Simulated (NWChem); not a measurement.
|  | SMILES | formula | geometry optimised at |
|---|---|---|---|
| A | C=C1COC1 | C4H6O | B3LYP/6-31G* (spherical d) |
| B | O=C=N[SiH2]C=O | C2H3NO2Si | PBE0/def2-SVP |
| C | O=C1N=C[SiH2]O1 | C2H3NO2Si | PBE0/def2-SVP |
| D | O=C[Si@H]1N=CO1 | C2H3NO2Si | PBE0/def2-SVP |

Problem. Rank by dipole moment, lowest first, as NWChem gives it at CAM-B3LYP/def2-SVP. Flexible species stand in one conformer each, which need not be the lowest.

Solution. B (0.50 D), D (1.34 D), A (1.68 D), C (5.36 D)
